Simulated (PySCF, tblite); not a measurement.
Isomers of C5H7O2P, one GFN2-xTB conformer each. Single-point energies are computed at PBE0/pcSseg-1 (PySCF, gas phase, no added dispersion term), electronic only.

| SMILES | GFN2-xTB relative energy (kcal/mol) |
| --- | --- |
| COc1oc(C)cp1 | 0.0 |
| C#C[P@](=O)(O)/C=C/C | 6.8 |
| COc1ocpc1C | 2.9 |
| COc1cpc(C)o1 | 1.0 |
| C#C[P@@](C)(=O)C(C)=O | 21.3 |
| C#C[P@@](=O)(O)C1CC1 | 2.5 |

Conformers: `[CH3:1][O:2][c:3]1[o:4][c:5]([CH3:6])[cH:7][p:8]1` with C1–O2–C3–O4 180°; `[CH:1]#[C:2][P@:3](=[O:4])([OH:5])/[CH:6]=[CH:7]/[CH3:8]` with C2–P3–O5–H 113°, C2–P3–C6–C7 -123°; `[CH3:1][O:2][c:3]1[o:4][cH:5][p:6][c:7]1[CH3:8]` with C1–O2–C3–O4 -2°; `[CH3:1][O:2][c:3]1[cH:4][p:5][c:6]([CH3:7])[o:8]1` with C1–O2–C3–C4 180°; `[CH:1]#[C:2][P@@:3]([CH3:4])(=[O:5])[C:6]([CH3:7])=[O:8]` with C2–P3–C6–C7 -80°; `[CH:1]#[C:2][P@@:3](=[O:4])([OH:5])[CH:6]1[CH2:7][CH2:8]1` with C2–P3–O5–H -113°, C2–P3–C6–C7 82°.

Task: What does PBE0/pcSseg-1 give for the same structures?

Result: 
| SMILES | PBE0/pcSseg-1 E (Eh) | PBE0/pcSseg-1 (kcal/mol) | GFN2-xTB (kcal/mol) | point group |
| --- | --- | --- | --- | --- |
| COc1oc(C)cp1 | -685.94228 | 0.0 | 0.0 | Cs |
| COc1cpc(C)o1 | -685.93826 | 2.5 | 1.0 | Cs |
| COc1ocpc1C | -685.93343 | 5.6 | 2.9 | – |
| C#C[P@](=O)(O)/C=C/C | -685.92554 | 10.5 | 6.8 | C1 |
| C#C[P@@](=O)(O)C1CC1 | -685.91986 | 14.1 | 2.5 | C1 |
| C#C[P@@](C)(=O)C(C)=O | -685.91064 | 19.9 | 21.3 | C1 |

Both levels put the same isomer lowest; measured from each level's own lowest isomer, the values differ by up to 11.6 kcal/mol (C#C[P@@](=O)(O)C1CC1: 2.5 against 14.1). As drawn, the lowest has an aromatic ring, which the highest lacks; the highest has a C=O bond, a C≡C bond and a P=O bond, which the lowest lacks.

Task: Which frontier levels, dipoles and rotational constants go with these structures?

Result: 
```tsv
SMILES	HOMO (eV, PBE0/pcSseg-1)	LUMO (eV)	dipole (D)	A, B, C (MHz)
COc1oc(C)cp1	-5.97	-0.15	0.36	3737, 1290, 970.8
COc1cpc(C)o1	-5.96	-0.57	2.76	3226, 1349, 962.9
COc1ocpc1C	-6.08	-0.67	2.37	2967, 1504, 1011
C#C[P@](=O)(O)/C=C/C	-8.03	-0.92	2.67	2613, 1097, 945.8
C#C[P@@](=O)(O)C1CC1	-8.33	-0.27	2.50	2524, 1471, 1195
C#C[P@@](C)(=O)C(C)=O	-7.21	-1.74	2.76	2020, 1484, 1309
```

Task: What happens when harmonic zero-point energies from GFN2-xTB frequencies are added?

Result: 
```
               SMILES  ZPE (kcal/mol)  electronic (kcal/mol)  with ZPE (kcal/mol)
         COc1oc(C)cp1            69.9                    0.0                  0.0
         COc1cpc(C)o1            69.9                    2.5                  2.5
           COc1ocpc1C            69.8                    5.6                  5.4
 C#C[P@](=O)(O)/C=C/C            66.5                   10.5                  7.1
 C#C[P@@](=O)(O)C1CC1            67.6                   14.1                 11.8
C#C[P@@](C)(=O)C(C)=O            65.9                   19.9                 15.9
```

The zero-point energies span 4.0 kcal/mol. The order is unchanged.

Task: As an exercise, what shares would exp(−E/RT) give at 1000 K from these electronic energies alone (no entropy, no degeneracies)?

Result: RT = 1.987 kcal/mol: COc1oc(C)cp1 74.2 %, COc1cpc(C)o1 20.8 %, COc1ocpc1C 4.5 %, C#C[P@](=O)(O)/C=C/C 0.4 %, C#C[P@@](=O)(O)C1CC1 0.1 %, C#C[P@@](C)(=O)C(C)=O under 0.1 %.

Wall-clock times with 15 atoms in the input, where recorded: PBE0/pcSseg-1 NMR shielding in PySCF (6 runs), 24 to 72 s each. They ran on one thread of Arm Neoverse V1 or Arm Neoverse V2 (where recorded). The times give a sense of scale. Some hosts were shared, so the times are rough.
